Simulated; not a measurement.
Consider the ligand exchange at a Ge–C bond: `C[CH](O)[GeH3]` + `CNc1ccccc1` → `C[N]([GeH3])c1ccccc1` + ethanol.

Computed with an electronic-structure code on PBE0-D4/def2-TZVP structures; ΔE is electronic, products minus reactants. CCSD(T)/CBS adds triple-zeta CCSD(T) − MP2 to the extrapolated MP2 energy (def2 sets, frozen cores). DFT in def2-TZVPP. HSE06 is defined as in plane-wave codes. For Ge outer-core shells are correlated without core-valence functions, which leaves a few kJ/mol of doubt a bond. Scalar relativity is left out up to krypton. Each species was taken in one conformer, which may not be the lowest.

CCSD(T)/CBS gives -7.1 kcal/mol.

Problem. Another level gave -5.9 kcal/mol. Which?
A. HSE06-D4/def2-TZVPP
B. SCS-MP2/def2-TZVPP
C. PBE-QIDH/def2-TZVPP
D. BLYP/def2-TZVPP

Solution. A. HSE06-D4 -5.9, BLYP -4.1, PBE-QIDH -7.1, SCS-MP2/def2-TZVPP -8.7 kcal/mol.

Largest T1 diagnostic among the species: 0.012.

At CCSD(T), def2-SVP lies −1.1 kcal/mol from the extrapolated value and def2-TZVPP −0.8 kcal/mol. From BLYP to BHLYP (50 % exact exchange), in def2-TZVPP and without D4, ΔE moves by −1.7 kcal/mol. In def2-TZVPP, CCSD(T) changes the Hartree–Fock value by −1.3 kcal/mol (the triples alone add −0.5 kcal/mol) and MP2 changes it by −2.3 kcal/mol.

CCSD(T)/CBS has its own doubt, a few kJ/mol and more with outer-core shells, so smaller differences from it don't rank the levels.

Wall times of runs on species here (9 to 20 atoms): PBE0-D4/def2-TZVPP single point (4 runs), 2.1 to 4.2 s each on 2 to 4 threads, plus one NVIDIA H100 GPU for 2 of the runs; PBE0-D4/def2-TZVP vibrational analysis (2 runs), 63 s to 1.9 min each on 2 to 4 threads. They ran on AMD EPYC 7R13 or Intel Xeon Platinum 8488C (where recorded). Some hosts and some GPUs were shared, so the times are rough. The program was a development build.
